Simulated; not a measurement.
C2H8AlClSi, SMILES `[AlH2][CH2][SiH2]CCl`. Charge 0, multiplicity 1.

```xyz
13

Al   -1.271   -1.646   -1.612
C    -0.144   -0.174   -1.013
Si    0.148   -0.107    0.819
C     1.119    1.426    1.339
Cl    0.242    2.901    0.842
H    -0.609   -3.019   -2.055
H    -2.848   -1.468   -1.649
H     0.832   -0.235   -1.508
H    -0.616    0.775   -1.294
H    -1.140   -0.096    1.565
H     0.933   -1.293    1.271
H     2.104    1.461    0.872
H     1.251    1.474    2.421
```

(1) Give the diagnostics of a CCSD(T)/def2-TZVPP run (frozen core, the Gaussian-basis code of the program). (Best estimate.)

Answers

(1) Computed: T1 = 0.0101, largest single amplitude 0.009, largest double 0.016, (T) share of the correlation energy 3.8 %, 9 CCSD cycles. The RHF solution is stable towards an unrestricted one. T1 lies under the customary mark of 0.02 for closed shells.
